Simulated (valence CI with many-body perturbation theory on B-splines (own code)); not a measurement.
**E1 line list for Ds⁹⁵⁺**

Calculated by configuration interaction combined with many-body perturbation theory (CI+MBPT): five valence electrons over a frozen Dirac-Fock core [Ne], a basis of 9 s, 9 p, 8 d, 6 f, 3 g, 1 h functions for each j, with the one-electron correlation potential Σ1 (screened to all orders), the two-electron term Σ2, the three-electron term Σ3, Breit, model QED; selected single and double excitations, second order for the rest (own B-spline code, finite nucleus).

The last digits are not significant, and no measured levels were compared; by estimate large intervals hold to a few tenths of a per cent, small ones and those within an open d or f shell to about a per cent. Among the levels kept, up to 620 cm⁻¹ of a level comes from second order outside the variational space, and about a tenth of that is noise between levels of different J, which matters for small intervals.

Lines 1 to 50 of 223 in falling wavelength, among levels below 4127.3 eV, chosen from the strongest by gf and those to the six lowest levels. Wavelengths and rates use the calculated energies. Electric multipoles are in the length gauge, E1 and E2 with the static RPA response of the core. Weak lines are less certain than strong ones. Lines between different terms over intervals too small for the method are left out, as are lines whose strength nearly cancels. The highest levels of a list are the least certain.

Levels are named by their leading jj configuration (3d3/2^4 stands for four electrons in 3d with j = 3/2), which in mixed levels can hold well under half, so a name can repeat and another be missing. Letters in brackets count levels of one name in rising energy.

| λ vac (Å) | Upper | Lower | A (s⁻¹) | S (a.u.) with core polarisation | S without |
| --- | --- | --- | --- | --- | --- |
| 54.83 | (3s 3p1/2^2 3p3/2 3d3/2) J=5/2 [a] | (3s^2 3p1/2 3p3/2 3d3/2) J=3/2 [c] | 3.65e+09 | 1.78e-03 | 1.80e-03 |
| 50.02 | (3s 3p1/2^2 3d3/2^2) J=5/2 | (3s^2 3p1/2 3d3/2^2) J=3/2 | 1.39e+10 | 5.14e-03 | 5.20e-03 |
| 46.10 | (3s 3p1/2^2 3p3/2 3d3/2) J=3/2 [b] | (3s^2 3p1/2 3p3/2 3d3/2) J=3/2 [c] | 7.91e+09 | 1.53e-03 | 1.55e-03 |
| 44.32 | (3s 3p1/2^2 3p3/2 3d3/2) J=7/2 | (3s^2 3p1/2 3p3/2 3d3/2) J=5/2 [b] | 2.32e+10 | 7.97e-03 | 8.06e-03 |
| 41.74 | (3s 3p1/2^2 3d3/2^2) J=1/2 | (3s^2 3p1/2 3d3/2^2) J=1/2 | 5.15e+10 | 3.69e-03 | 3.74e-03 |
| 41.48 | (3s 3p1/2^2 3p3/2 3d3/2) J=1/2 [b] | (3s^2 3p1/2 3p3/2 3d3/2) J=1/2 [c] | 2.07e+10 | 1.46e-03 | 1.48e-03 |
| 39.44 | (3s 3p1/2^2 3p3/2 3d5/2) J=9/2 | (3s^2 3p1/2 3p3/2 3d5/2) J=9/2 | 3.21e+10 | 9.73e-03 | 9.85e-03 |
| 39.32 | (3s 3p1/2^2 3p3/2 3d5/2) J=7/2 [a] | (3s^2 3p1/2 3p3/2 3d5/2) J=7/2 [b] | 2.07e+10 | 4.98e-03 | 5.04e-03 |
| 39.15 | (3s 3p1/2^2 3p3/2 3d3/2) J=5/2 [b] | (3s^2 3p1/2 3p3/2 3d3/2) J=3/2 [c] | 1.00e+10 | 1.78e-03 | 1.80e-03 |
| 38.98 | (3s 3p1/2^2 3p3/2^2) J=5/2 | (3s^2 3p1/2 3p3/2^2) J=5/2 | 2.65e+10 | 4.66e-03 | 4.71e-03 |
| 38.43 | (3s^2 3p1/2 3p3/2 3d3/2) J=3/2 [a] | (3s^2 3p1/2 3p3/2^2) J=1/2 | 6.19e+08 | 6.93e-05 | 6.99e-05 |
| 38.42 | (3s 3p1/2^2 3p3/2 3d5/2) J=7/2 [a] | (3s^2 3p1/2 3p3/2 3d5/2) J=5/2 [b] | 3.34e+10 | 7.47e-03 | 7.55e-03 |
| 38.06 | (3s 3p1/2^2 3d3/2^2) J=5/2 | (3s 3p1/2^2 3p3/2 3d3/2) J=5/2 [b] | 2.95e+10 | 4.82e-03 | 4.87e-03 |
| 37.67 | (3s 3p1/2^2 3p3/2 3d3/2) J=3/2 [a] | (3s^2 3p1/2 3p3/2 3d3/2) J=1/2 [b] | 1.56e+10 | 1.65e-03 | 1.66e-03 |
| 37.27 | (3s 3p1/2^2 3p3/2 3d5/2) J=9/2 | (3s^2 3p1/2 3p3/2 3d5/2) J=7/2 [a] | 6.84e+10 | 1.75e-02 | 1.77e-02 |
| 37.18 | (3s 3p1/2^2 3p3/2 3d3/2) J=1/2 [a] | (3s^2 3p1/2 3p3/2 3d3/2) J=3/2 [b] | 3.99e+10 | 2.02e-03 | 2.05e-03 |
| 37.12 | (3s 3p1/2^2 3p3/2^2) J=5/2 | (3s^2 3p1/2 3p3/2^2) J=3/2 | 5.04e+10 | 7.63e-03 | 7.72e-03 |
| 37.06 | (3s 3p1/2^2 3p3/2 3d5/2) J=7/2 [b] | (3s^2 3p1/2 3p3/2 3d5/2) J=7/2 [b] | 6.47e+09 | 1.30e-03 | 1.32e-03 |
| 37.03 | (3s 3p1/2^2 3p3/2 3d5/2) J=5/2 | (3s^2 3p1/2 3p3/2 3d5/2) J=5/2 [a] | 4.64e+10 | 6.97e-03 | 7.06e-03 |
| 36.89 | (3s^2 3p1/2 3p3/2 3d3/2) J=1/2 [a] | (3s^2 3p1/2 3p3/2^2) J=1/2 | 3.53e+10 | 1.75e-03 | 1.77e-03 |
| 36.73 | (3s 3p1/2^2 3p3/2 3d3/2) J=5/2 [a] | (3s^2 3p1/2 3p3/2 3d3/2) J=5/2 [a] | 4.60e+10 | 6.75e-03 | 6.83e-03 |
| 36.55 | (3s 3p1/2^2 3p3/2 3d3/2) J=7/2 | (3s^2 3p1/2 3p3/2 3d3/2) J=7/2 | 4.80e+10 | 9.25e-03 | 9.36e-03 |
| 36.47 | (3s 3p1/2^2 3p3/2 3d3/2) J=3/2 [a] | (3s^2 3p1/2 3p3/2 3d3/2) J=5/2 [a] | 3.72e+10 | 3.56e-03 | 3.60e-03 |
| 36.40 | (3s 3p1/2^2 3p3/2 3d5/2) J=5/2 | (3s^2 3p1/2 3p3/2 3d5/2) J=3/2 [a] | 6.53e+10 | 9.33e-03 | 9.44e-03 |
| 36.25 | (3s 3p1/2^2 3p3/2 3d5/2) J=7/2 [b] | (3s^2 3p1/2 3p3/2 3d5/2) J=5/2 [b] | 2.06e+10 | 3.88e-03 | 3.92e-03 |
| 36.14 | (3s 3p1/2^2 3p3/2 3d5/2) J=3/2 [b] | (3s^2 3p1/2 3p3/2 3d5/2) J=1/2 | 5.53e+10 | 5.16e-03 | 5.21e-03 |
| 36.07 | (3s 3p1/2^2 3p3/2 3d5/2) J=1/2 | (3s^2 3p1/2 3p3/2 3d5/2) J=3/2 [b] | 6.47e+10 | 3.00e-03 | 3.03e-03 |
| 36.04 | (3s 3p1/2^2 3p3/2 3d3/2) J=1/2 [a] | (3s^2 3p1/2 3p3/2 3d3/2) J=1/2 [a] | 6.35e+10 | 2.93e-03 | 2.97e-03 |
| 35.95 | (3s^2 3p1/2 3p3/2 3d3/2) J=1/2 [b] | (3s^2 3p1/2 3p3/2^2) J=1/2 | 7.58e+10 | 3.48e-03 | 3.51e-03 |
| 35.82 | (3s 3p1/2^2 3p3/2 3d5/2) J=3/2 [b] | (3s^2 3p1/2 3p3/2 3d5/2) J=3/2 [b] | 7.21e+10 | 6.54e-03 | 6.62e-03 |
| 35.76 | (3s^2 3p1/2 3p3/2 3d3/2) J=3/2 [b] | (3s^2 3p1/2 3p3/2^2) J=1/2 | 8.60e+09 | 7.76e-04 | 7.83e-04 |
| 35.54 | (3s^2 3p1/2 3d3/2 3d5/2) J=5/2 [a] | (3s^2 3p1/2 3p3/2 3d5/2) J=7/2 [b] | 1.65e+10 | 2.19e-03 | 2.22e-03 |
| 35.53 | (3s 3p1/2^2 3p3/2 3d3/2) J=5/2 [a] | (3s^2 3p1/2 3p3/2 3d3/2) J=3/2 [a] | 4.30e+10 | 5.71e-03 | 5.78e-03 |
| 35.44 | (3s^2 3p1/2 3p3/2 3d3/2) J=3/2 [a] | (3s^2 3p1/2 3p3/2^2) J=5/2 | 3.70e+10 | 3.25e-03 | 3.29e-03 |
| 35.34 | (3s^2 3p1/2 3d3/2 3d5/2) J=7/2 [a] | (3s^2 3p1/2 3p3/2 3d5/2) J=7/2 [b] | 2.14e+10 | 3.73e-03 | 3.77e-03 |
| 35.30 | (3s 3p1/2^2 3p3/2 3d3/2) J=5/2 [b] | (3s^2 3p1/2 3p3/2 3d3/2) J=5/2 [b] | 4.08e+10 | 5.31e-03 | 5.37e-03 |
| 35.28 | (3s 3p1/2^2 3p3/2 3d3/2) J=3/2 [a] | (3s^2 3p1/2 3p3/2 3d3/2) J=3/2 [a] | 3.40e+10 | 2.94e-03 | 2.98e-03 |
| 34.97 | (3s 3p1/2^2 3p3/2 3d5/2) J=3/2 [a] | (3s^2 3p1/2 3p3/2 3d5/2) J=5/2 [a] | 8.55e+10 | 7.22e-03 | 7.31e-03 |
| 34.96 | (3s 3p1/2^2 3d3/2^2) J=3/2 | (3s^2 3p1/2 3d3/2^2) J=5/2 | 1.22e+11 | 1.03e-02 | 1.04e-02 |
| 34.80 | (3s^2 3p1/2 3d3/2 3d5/2) J=5/2 [a] | (3s^2 3p1/2 3p3/2 3d5/2) J=5/2 [b] | 2.93e+10 | 3.66e-03 | 3.70e-03 |
| 34.76 | (3s 3p1/2^2 3p3/2 3d3/2) J=7/2 | (3s^2 3p1/2 3p3/2 3d3/2) J=5/2 [a] | 1.50e+10 | 2.50e-03 | 2.53e-03 |
| 34.72 | (3s 3p1/2^2 3p3/2 3d5/2) J=7/2 [a] | (3s^2 3p1/2 3p3/2 3d5/2) J=9/2 | 2.20e+10 | 3.63e-03 | 3.67e-03 |
| 34.61 | (3s^2 3p1/2 3d3/2 3d5/2) J=7/2 [a] | (3s^2 3p1/2 3p3/2 3d5/2) J=5/2 [b] | 1.48e+10 | 2.42e-03 | 2.44e-03 |
| 34.55 | (3s^2 3p1/2 3d3/2 3d5/2) J=1/2 | (3s^2 3p1/2 3p3/2 3d5/2) J=3/2 [b] | 4.03e+10 | 1.64e-03 | 1.66e-03 |
| 34.41 | (3s 3p1/2^2 3p3/2 3d5/2) J=3/2 [a] | (3s^2 3p1/2 3p3/2 3d5/2) J=3/2 [a] | 2.39e+10 | 1.93e-03 | 1.95e-03 |
| 34.32 | (3s^2 3p1/2 3p3/2 3d3/2) J=5/2 [a] | (3s^2 3p1/2 3p3/2^2) J=5/2 | 2.69e+10 | 3.22e-03 | 3.25e-03 |
| 34.06 | (3s^2 3p1/2 3d3/2^2) J=5/2 | (3s^2 3p1/2 3p3/2 3d3/2) J=7/2 | 9.06e+10 | 1.06e-02 | 1.07e-02 |
| 34.00 | (3s^2 3p1/2 3d3/2 3d5/2) J=5/2 [b] | (3s^2 3p1/2 3p3/2 3d5/2) J=7/2 [b] | 9.71e+10 | 1.13e-02 | 1.14e-02 |
| 33.89 | (3s^2 3p1/2 3p3/2 3d3/2) J=3/2 [a] | (3s^2 3p1/2 3p3/2^2) J=3/2 | 4.46e+10 | 3.43e-03 | 3.47e-03 |
| 33.72 | (3s 3p1/2^2 3p3/2 3d3/2) J=3/2 [b] | (3s^2 3p1/2 3p3/2 3d3/2) J=3/2 [b] | 5.49e+10 | 4.16e-03 | 4.20e-03 |

Time and hardware: the run behind this needed 2.8 min of wall time on one thread of Arm Neoverse V1. The host was shared, so the time is rough.
